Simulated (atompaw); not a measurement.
## Plane-wave convergence, PAW (atompaw) potential for Ti (Z = 22)

* Element: Ti (Z = 22)
* Generator: atompaw 4.2.0.5
* Type: PAW
* Functional: PBE
* Relativity: scalar-relativistic
* Frozen core: [Ar]
* Valence charge: 4
* Reference configuration: 3d2 4s1 4p1
* Partial waves: 4s (bound): rc 2.95 bohr; 4s channel at 1.4 Ry: rc 3.00 bohr; 4p (bound): rc 3.00 bohr; 4p channel at 0.35 Ry: rc 3.00 bohr; 3d (bound): rc 3.00 bohr; 3d channel at 4.9 Ry: rc 3.00 bohr
* Local potential: bessel scheme, radius 2.15 bohr
* Core correction: smooth core density matched at 1.90 bohr
* Augmentation charge: sinc compensation charge, radius 1.80 bohr; PAW radius 3.00 bohr; waves and projectors: custom rrkj vanderbiltortho

The pseudo-atom Hamiltonian at the reference potential is diagonalised in spherical Bessel functions j_l(qr) that vanish at 20 bohr, with q² up to the cutoff. All-electron valence levels (Ry): 4s -0.3840, 4p -0.1525, 3d -0.4032.

**Question.** How do the lowest levels (Ry) of each channel move with the cutoff, and are there ghosts?

**Answer.**

```csv
cutoff (Ry),s #1,p #1,d #1,d #2,f #1,f #2,Σ f·Δε (mRy)
8,-0.3840,-0.1525,-0.3952,0.0303,0.0863,0.2018,16.0
10,-0.3840,-0.1525,-0.4024,0.0301,0.0863,0.2018,1.6
12,-0.3840,-0.1525,-0.4030,0.0298,0.0863,0.2018,0.3
15,-0.3840,-0.1525,-0.4031,0.0297,0.0863,0.2018,0.3
18,-0.3840,-0.1525,-0.4032,0.0296,0.0863,0.2018,0.1
400,-0.3840,-0.1525,-0.4032,0.0296,0.0863,0.2018,0.0
```

Result: no extra level below or beside the all-electron valence levels (s, p, d, f tested); 10 mRy is reached at 10 Ry and 1 mRy at 12 Ry.

Time and hardware: the atompaw run behind this took 13 s of wall time on one thread (processor not recorded).
